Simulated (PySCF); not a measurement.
# Computed properties of 1-butanol (C4H10O), SMILES CCCCO

C₄H₁₀O, SMILES CCCCO. The structure is a stationary point at B3LYP-D3(BJ)/def2-SVP. The values are those of a single conformer. All values are computed for the isolated molecule unless a solvent is named; none is compared with measurement here.

**Structure.** The optimised structure has Cs symmetry. All 39 harmonic modes at B3LYP-D3(BJ)/def2-SVP (PySCF) are real, so it is a minimum. With heavy atoms numbered as in [CH3:1][CH2:2][CH2:3][CH2:4][OH:5], the shortest bond between them is C4–O5 at 1.413 Å and the longest C2–C3 at 1.528 Å.

**Vibrations.** The strongest infrared lines (harmonic, unscaled, degenerate partners summed) lie at 284 cm⁻¹ (115 km/mol, H 92 %), 2947 cm⁻¹ (64 km/mol, H 95 %), 1093 cm⁻¹ (63 km/mol, C 49 %, H 27 %, O 24 %). The softest mode is at 115 cm⁻¹ and the zero-point energy is 85.7 kcal/mol.

**Electronic structure.** B3LYP/def2-TZVP (PySCF) places the frontier levels at -7.54 and 0.74 eV, a gap of 8.28 eV, and gives a dipole moment of 1.53 D and a mean polarisability of 55.8 bohr³.

**Excitations.** TDA-CAM-B3LYP/def2-SVPD (PySCF) has S1 at 6.90 eV (180 nm, f = 0.002, dark); the most intense of the 10 singlets computed lies at 8.86 eV (f = 0.05). T1 (TDA) is at 6.58 eV, 0.32 eV under S1. No vertical singlet excitation falls in the visible range (under 3.1 eV).

**NMR.** GIAO shifts at HF/pcSseg-1 (PySCF) (non-relativistic, atoms alike by connectivity averaged): ¹³C from 18.2 to 61.9 ppm against TMS; ¹H from 1.0 to 3.5 ppm against TMS.
